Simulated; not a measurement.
Results of a calculation; reference values are marked as such.
All-electron atom: Db2+ in [Rn] 5f14 6d2 7s1.

Level of theory: scalar-relativistic Kohn-Sham, LDA (Slater exchange, Perdew-Zunger correlation), spin-polarised, spherical densities, finite nucleus; open shells are filled with parallel spins first (spin-orbit coupling, left out, can overturn this in heavy ions); Fermi nuclear charge, rms radius 5.96 fm (estimated from 0.836 A^(1/3) + 0.57 fm) (a radial shooting solver on a logarithmic mesh with Libxc functionals).

Energy parts (eV):
total: -1072910.81
kinetic: 1349825.50
electron-nucleus: -2795491.90
Hartree: 388658.76
exchange-correlation: -15903.16

Orbitals (lengths in bohr, moments of r in powers of bohr; <r^-3> diverges for s and p1/2):
orbital,occ.,eigenvalue (eV),<r^-3>,<r^4>,<1/r>
1s up,1,-161530.8,-,9.336e-08,159.5
1s down,1,-161530.8,-,9.336e-08,159.5
2s up,1,-31894.86,-,0.00001187,37.70
2s down,1,-31894.81,-,0.00001187,37.70
2p up,3,-25015.58,85290,0.00001276,28.72
2p down,3,-25015.54,85290,0.00001276,28.72
3s up,1,-8395.964,-,0.0004188,13.65
3s down,1,-8395.943,-,0.0004188,13.65
3p up,3,-6540.398,21820,0.0005661,11.19
3p down,3,-6540.377,21820,0.0005661,11.19
3d up,5,-5251.299,2102,0.0004479,10.19
3d down,5,-5251.267,2102,0.0004479,10.19
4s up,1,-2314.021,-,0.007967,5.988
4s down,1,-2313.980,-,0.007967,5.988
4p up,3,-1711.524,6143,0.01207,5.036
4p down,3,-1711.482,6143,0.01207,5.036
4d up,5,-1220.575,552.4,0.01472,4.530
4d down,5,-1220.527,552.4,0.01472,4.530
4f up,7,-740.0880,128.8,0.01415,4.186
4f down,7,-740.0444,128.8,0.01415,4.186
5s up,1,-568.5772,-,0.1225,2.809
5s down,1,-568.4936,-,0.1225,2.809
5p up,3,-371.5137,1666,0.2152,2.349
5p down,3,-371.4328,1666,0.2151,2.349
5d up,5,-198.7948,127.9,0.3979,1.984
5d down,5,-198.6975,128.0,0.3970,1.985
6s up,1,-101.9087,-,2.709,1.208
6s down,1,-101.4306,-,2.666,1.212
6p up,3,-54.9900,267.8,7.396,0.9216
6p down,3,-54.0469,273.5,7.130,0.9295
5f up,7,-41.3104,18.03,1.795,1.464
5f down,7,-41.0276,18.17,1.720,1.470
7s up,1,-21.7092,-,98.01,0.4609
7s down,0,-19.8025,-,106.0,0.4562
6d up,2,-19.6570,9.686,47.00,0.5855
6d down,0,-17.9623,10.13,47.66,0.5928

The highest occupied level is 6d up at -19.657 eV. The configuration is held as typed, so some empty levels lie below it. For comparison, the ionisation energy in NIST's Atomic Spectra Database is 23 eV (theoretical). In exact Kohn-Sham theory the highest level is minus the ionisation energy, but local and semilocal functionals leave it too shallow, through self-interaction and a potential that decays too fast; potentials with the right tail come closer. The electron density at the nucleus is 2.126e+07 e/bohr^3 (large components only).

Cost: the calculation behind this took 0.34 s of wall time on one thread (processor not recorded).
